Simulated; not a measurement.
Excited configurations of Es II: one electron is placed in a higher orbital outside [Rn] 5f11. The ground configuration is [Rn] 5f11 7s1. Method: Dirac Kohn-Sham, BLYP, spin-unpolarised, spherical densities, point nucleus; open shells fill j = l - 1/2 first; computed with a radial shooting solver on a logarithmic mesh with Libxc functionals. Excitation = E - E(ground); binding = E(ion) - E, where the ion is the core of charge +2; n* = 2/sqrt(2 binding) in atomic units, and the quantum defect is n - n*.

outer orbital	excitation (eV)	binding (eV)	n*	quantum defect	eigenvalue (eV)	<r> (bohr)
6d3/2	2.915	9.707	2.368	3.632	-6.082	3.060
6f5/2	9.208	3.414	3.993	2.007	-2.343	8.745
7p1/2	3.579	9.043	2.453	4.547	-6.590	4.336
7d3/2	8.057	4.565	3.453	3.547	-3.375	7.733

The Delta-SCF ionisation energy is 12.622 eV (NIST Atomic Spectra Database: 12.2 eV, semi-empirical). Self-interaction in the functional shifts the binding energies and quantum defects, so they are the method's values and not measured ones. Spin polarisation and multiplet splitting are left out, so open shells lie too high by an amount that depends on their filling.

Beside tabulated values, note that spin-unpolarised runs miss the spin-polarisation part of the exchange energy of open shells.

Run times: 6 timed runs behind this needed 0.24 to 0.36 s of wall time each (median 0.27 s), on one thread (processor not recorded).
